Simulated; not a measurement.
The numbers below are computed, except where a source is named.
Kinetic energies: the exact non-interacting value of the Kohn-Sham orbitals and orbital-free approximations, in hartree. Species: P3+ [Ne] 3s2; Pm14+ [Kr] 4d10 5s1; Yb+ [Xe] 4f14 6s1; Sb [Kr] 4d10 5s2 5p3; Lr16+ [Hg] 5f7. Level of theory: non-relativistic Kohn-Sham, exchange-only PBE, spin-polarised, spherical densities, point nucleus (a radial shooting solver on a logarithmic mesh with Libxc functionals). Every spin shell is full or empty, so the densities are truly spherical. Functionals are evaluated on that one density, not self-consistently.

functional          P3+    Pm14+      Yb+       Sb    Lr16+
exact           338.451  9597.27  13391.0  6312.75  33476.7
Thomas-Fermi     313.27   9110.2    12736   5980.8    32053
von Weizsacker   211.65   3769.2   4966.0   2606.2    10922
LC94             339.07   9598.8    13384   6317.3    33492
APBEK            339.51   9602.8    13388   6320.6    33497
revAPBEK         340.80   9618.5    13408   6331.8    33537
Pearson          332.88   9508.2    13265   6255.5    33222
LKT              446.05    11320    15627   7514.8    38349
DePristo-Kress   338.65   9581.2    13357   6306.9    33413
Ernzerhof        339.06   9553.9    13318   6287.7    33329

Cost: 5 timed runs behind this took 0.16 to 0.42 s of wall time each (median 0.31 s), on one thread (processor not recorded).
